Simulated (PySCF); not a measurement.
# NMR parameters of SnCl2(NEt2)2

SnCl2(NEt2)2, C8H20Cl2N2Sn, point group C1.

Geometry (Å), atoms numbered from 1 in this order:
```xyz
33

Sn    0.644    0.055    0.540
Cl    0.640   -0.328    2.872
Cl    2.834    0.639   -0.123
N    -0.556    1.665    0.248
C    -0.617    2.614    1.351
C     0.611    3.491    1.553
C    -0.462    2.265   -1.076
C    -0.846    1.298   -2.180
H    -0.822    2.052    2.277
H    -1.504    3.252    1.178
H     1.506    2.883    1.763
H     0.828    4.106    0.666
H     0.463    4.173    2.404
H    -1.159    3.124   -1.088
H     0.542    2.688   -1.287
H    -0.218    0.391   -2.174
H    -1.889    0.969   -2.064
H    -0.732    1.772   -3.166
N     0.223   -1.670   -0.441
C    -0.942   -2.396    0.039
C    -2.204   -1.556   -0.002
C     1.359   -2.495   -0.825
C     1.997   -3.317    0.286
H    -0.802   -2.805    1.061
H    -1.068   -3.273   -0.622
H    -2.107   -0.631    0.592
H    -2.441   -1.254   -1.033
H    -3.057   -2.118    0.407
H     1.011   -3.168   -1.632
H     2.121   -1.844   -1.281
H     2.383   -2.668    1.088
H     1.281   -4.020    0.740
H     2.841   -3.906   -0.104
```

GIAO calculations in PySCF on the PBE0-D3(BJ)/def2-SVP structure: isolated species, scalar relativity only through the core potential, equivalent atoms averaged; basis pcSseg-1 (def2-TZVP on Sn).

(1) Give the isotropic shieldings (ppm) with PBE0, wB97X-D.

(2) And the chemical shifts, against references computed in the same way?

(3) Which part of the shielding of Cl2/Cl3 depends on the functional?

Results:

(1) 
```
                                          atoms                          environment   PBE0  wB97X-D
                                        Cl2/Cl3                chlorine bonded to Sn    919      936
                                         N4/N19           nitrogen bonded to 2 C, Sn  142.1    154.0
                                  C5/C7/C20/C22           carbon bonded to C, N, 2 H  134.8    135.9
                                  C6/C8/C21/C23              carbon bonded to C, 3 H  165.2    165.2
                 H9/H10/H14/H15/H24/H25/H29/H30  hydrogen on a carbon bonded to C, N  28.21    28.43
H11/H12/H13/H16/H17/H18/H26/H27/H28/H31/H32/H33     hydrogen on a carbon bonded to C  30.03    30.16
                             HOMO–LUMO gap (eV)                                    –   5.10     8.62
```

(2) 
| atoms | nucleus, reference | PBE0 | wB97X-D |
| --- | --- | --- | --- |
| Cl2/Cl3 | 35Cl, HCl | 24 | 3 |
| N4/N19 | 15N, NH3 | 123.5 | 110.0 |
| C5/C7/C20/C22 | 13C, TMS | 49.6 | 48.7 |
| C6/C8/C21/C23 | 13C, TMS | 19.2 | 19.4 |
| H9/H10/H14/H15/H24/H25/H29/H30 | 1H, TMS | 3.06 | 2.95 |
| H11/H12/H13/H16/H17/H18/H26/H27/H28/H31/H32/H33 | 1H, TMS | 1.23 | 1.22 |

(3) Diamagnetic: PBE0 1152, wB97X-D 1152 ppm; paramagnetic: PBE0 -233, wB97X-D -216 ppm. The diamagnetic part, set mainly by inner electrons, hardly moves; the paramagnetic part goes with low-lying magnetically allowed excitations and carries the spread.

Sn is described by an effective core potential, so it has no shielding of its own here; spin–orbit effects on the atoms bonded to it, which can be large, are absent, and the values of these neighbours are rough. Experimental scales use liquid or dissolved standards, which lie at an offset from isolated NH3 (liquid NH3: subtract about 20 ppm).

Wall time of the runs with 33 atoms in the input: PBE0/pcSseg-1 Sn:def2-TZVP NMR shielding, 3.5 min; wB97X-D/pcSseg-1 Sn:def2-TZVP NMR shielding, 4.4 min. They ran on 2 threads of AMD EPYC 7R43. This isn't a like-for-like benchmark. The hosts were shared with other jobs, which can slow a run.
